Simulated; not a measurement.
Consider the redistribution: `CBCCCl` + `BN[SiH2]C` → `CBN[SiH2]C` + `BCCCl`.

Gas-phase electronic energies from the program, PBE0-D4/def2-TZVP geometries. CCSD(T)/CBS is the MP2 limit (def2-TZVPP, def2-QZVPP) plus CCSD(T) − MP2 in def2-TZVPP, frozen cores. This one scheme is used for every species. Functionals use def2-TZVPP. HSE06 is defined as in plane-wave codes. Each species was taken in one conformer, which may not be the lowest.

| level | ΔE (kJ/mol) |
| --- | --- |
| LDA (SPW92) | 12.5 |
| revPBE-D4 | 8.5 |
| B97M-V | 8.6 |
| r2SCAN0-D4 | 8.9 |
| HSE06-D4 | 9.3 |
| CAM-B3LYP-D4 | 8.8 |
| PBE-QIDH | 8.7 |
| MP2/CBS(def2) | 7.7 |

**Question.** What does CCSD(T)/CBS give? (Best estimate.)

**Answer.** Computed: +7.9 kJ/mol. The listed levels differ from it by 4.6, 0.6, 0.7, 1.0, 1.4, 0.9, 0.8, -0.2 kJ/mol.

Largest T1 diagnostic among the species: 0.012.

Leaving LDA and LC-ωPBE aside and taking each functional with its dispersion term where it has one, the values, not all of them listed here, spread over 4.3 kJ/mol, from BHLYP-D4 to PBE-D4. From BLYP to BHLYP (50 % exact exchange), in def2-TZVPP and without D4, ΔE moves by −4.3 kJ/mol.

CCSD(T)/CBS has its own doubt, a few kJ/mol and more with outer-core shells, so smaller differences from it don't rank the levels.

Wall times of runs on species here (10 to 15 atoms): revPBE-D4/def2-TZVPP single point (4 runs), 1.9 to 4.3 s each; PBE0-D4/def2-TZVP vibrational analysis (4 runs), 2 to 3.8 min each. They ran on 2 to 4 threads of Arm Neoverse V2 (where recorded). Some hosts were shared, so the times are rough. The program was a development build.
